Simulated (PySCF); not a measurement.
**Structure from NMR data**

Molecular formula: C₅H₁₁NO₂Si. Simulated spectra:

1H NMR (400 MHz, computed): δ 4.44 (s, 1H), 3.85 (s, 6H), 3.56 (s, 2H), 0.89 (br s, 2H).

13C{1H} NMR (computed): δ 114.2 (C), 87.6 (C), 51.2 (CH3, 2C), 36.3 (CH2).

PySCF 2.14 calculation with shielding tensors at PBE0/pcSseg-1 (GIAO) and structure optimised with GFN2-xTB; relativity neglected, a single conformation, in vacuum, fast rotation and ring inversion assumed for equivalent nuclei.

References, each an isolated molecule treated in the same way: 1H (σ = 31.72 ppm), 13C (σ = 186.93 ppm) against TMS.

Q: Choose the structure that fits.
A. CCO[SiH2]/N=C/C(C)=O
B. CO/C(=C/[SiH3])CC(N)=O
C. CO[SiH](C#CCN)OC
D. C=C[C@@H]1CCO[Si@H](N)O1
E. CO[Si](C)(CC#N)OC

A: C. 

- Rings plus π bonds: 2 (no ring in the answer).
- 4 carbon signals for 5 carbons: some carbons are equivalent by symmetry or fast rotation.
- Carbon types of the structure: 2 × C, 1 × CH2, 2 × CH3, leaving 3 H on heteroatoms.
- δC 114.2, 87.6: alkyne carbon.
- δC 51.2: methyl carbon bonded to O; the inductive effect lowers its shielding.
- δC 36.3: propargylic sp3 CH2 bonded to N; the inductive effect lowers its shielding.
- δH 3.56: hydrogen on a propargylic sp3 CH2 bonded to N; its carbon carries N, which withdraws density.
- δH 0.89: hydrogen on an amine nitrogen; labile proton, position sensitive to the medium.

The others: CO/C(=C/[SiH3])CC(N)=O would give 5 carbon signals, not 4; CCO[SiH2]/N=C/C(C)=O would give 5 carbon signals, not 4; CO[Si](C)(CC#N)OC has carbons computed at 124.5, 53.4, 3.5, -5.4, with a different DEPT pattern; C=C[C@@H]1CCO[Si@H](N)O1 would give 5 carbon signals, not 4.

OH and NH positions are those of a molecule without intermolecular hydrogen bonds; in solution they move with solvent, concentration and temperature, and exchange usually removes their couplings. Shifts are as computed. Against solution values, carbons near 30 ppm lie about +3 ppm off and those near 130 ppm about +5 ppm. Of 1211 compounds with measured shifts, 218 miss one by over three times the rms of a fit or turn the order of signals round; such compounds aren't used in these exercises. Multiplicities follow the n + 1 count of equivalent neighbours, as no J values were calculated; m marks all less simple cases, F and P coupling included.

Cost: 5 timed runs behind this (PBE0/pcSseg-1 NMR shielding; inputs of 20 atoms) took 58 s to 1.8 min of wall time each (median 74 s), on one thread of various Arm Neoverse and Intel Xeon processors. The hosts were shared with other jobs, which can slow a run.
